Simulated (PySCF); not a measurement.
PySCF input:

```python
from pyscf import gto, scf, mp, cc as ccmod

mol = gto.M(
    atom='''
    C    -1.21975165   -0.09660467    0.10658521
    Si    0.60074938    0.08457571   -0.13028404
    H    -1.94892057    0.22509842   -0.62754448
    H    -1.64689214   -0.53887639    1.00270837
    H     1.29292919   -1.23491553   -0.11355452
    H     1.21090211    0.94426164    0.92285586
    ''',
    basis='cc-pvdz',
    charge=0,
    spin=2,
    verbose=4,
)

mf = scf.UHF(mol)
mf.conv_tol = 1e-10
mf.max_cycle = 100
mf.kernel()
mo, _, stable, _ = mf.stability(return_status=True)
if not stable:
    mf.kernel(mf.make_rdm1(mo, mf.mo_occ))
mp2 = mp.MP2(mf, frozen=6).run()
cc = ccmod.CCSD(mf, frozen=6)
cc.max_cycle = 100
cc.kernel()
et = cc.ccsd_t()
print(f'E(CCSD(T)) = {cc.e_tot + et:.9f}')
```

Which total energy does the run end on?

-329.28929 Eh (CCSD(T)/cc-pVDZ).
